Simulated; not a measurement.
Am47+, 48 electrons, occupied as [Kr] 4d9 4f2 5f1 (not the ground configuration).

Calculated with a radial shooting solver on a logarithmic mesh with Libxc functionals: Dirac Kohn-Sham, LDA (Slater exchange, Perdew-Wang correlation), spin-unpolarised, spherical densities, finite nucleus; open shells fill j = l - 1/2 first; Fermi nuclear charge, rms radius 5.9048 fm.

Energy parts (Ry):
| part | energy |
|---|---|
| total | -57988.6017 |
| kinetic | 72836.2003 |
| electron-nucleus | -143083.8616 |
| Hartree | 13059.6091 |
| exchange-correlation | -800.5495 |

Orbitals (lengths in bohr, moments of r in powers of bohr; r(max) is where P^2 peaks; r(90%) holds 90 % of the orbital's charge):
| orbital | occ. | eigenvalue (Ry) | r(90%) | <r> | <r^4> | r(max) | small-component weight |
|---|---|---|---|---|---|---|---|
| 1s1/2 | 2 | -9348.141 | 0.0242 | 0.01303 | 1.656e-07 | 0.007671 | 1.37e-01 |
| 2s1/2 | 2 | -1898.438 | 0.0854 | 0.05382 | 0.00002206 | 0.04625 | 3.25e-02 |
| 2p1/2 | 2 | -1840.945 | 0.0737 | 0.04334 | 0.00001245 | 0.03266 | 3.28e-02 |
| 2p3/2 | 4 | -1510.882 | 0.0878 | 0.05397 | 0.00002481 | 0.04199 | 2.73e-02 |
| 3s1/2 | 2 | -601.5969 | 0.206 | 0.1395 | 0.0007615 | 0.1304 | 1.14e-02 |
| 3p1/2 | 2 | -575.2252 | 0.198 | 0.1307 | 0.0006384 | 0.1204 | 1.13e-02 |
| 3p3/2 | 4 | -497.4181 | 0.223 | 0.1492 | 0.001039 | 0.1386 | 9.77e-03 |
| 3d3/2 | 4 | -455.6782 | 0.199 | 0.1283 | 0.0006461 | 0.1062 | 9.62e-03 |
| 3d5/2 | 6 | -440.1171 | 0.206 | 0.1337 | 0.0007405 | 0.1110 | 9.24e-03 |
| 4s1/2 | 2 | -258.5083 | 0.410 | 0.2880 | 0.01230 | 0.2815 | 4.72e-03 |
| 4p1/2 | 2 | -246.5530 | 0.408 | 0.2835 | 0.01197 | 0.2760 | 4.65e-03 |
| 4p3/2 | 4 | -222.4579 | 0.448 | 0.3132 | 0.01751 | 0.3067 | 4.10e-03 |
| 4d3/2 | 4 | -203.7364 | 0.441 | 0.3016 | 0.01607 | 0.2904 | 3.93e-03 |
| 4d5/2 | 5 | -198.9972 | 0.452 | 0.3097 | 0.01770 | 0.2986 | 3.80e-03 |
| 4f5/2 | 2 | -176.2432 | 0.420 | 0.2817 | 0.01279 | 0.2420 | 3.49e-03 |
| 4f7/2 | 0 | -174.7978 | 0.424 | 0.2852 | 0.01334 | 0.2452 | 3.44e-03 |
| 5f5/2 | 1 | -105.0070 | 0.792 | 0.5522 | 0.1700 | 0.5600 | 1.79e-03 |
| 5f7/2 | 0 | -104.3982 | 0.797 | 0.5563 | 0.1747 | 0.5645 | 1.77e-03 |

The highest occupied level is 5f5/2 at -1428.7 eV. The configuration is held as typed, so some empty levels lie below it. The density falls to 0.001 e/bohr^3 at r = 1.18 bohr.

The run behind this took 0.13 s (wall time) on one thread (processor not recorded).
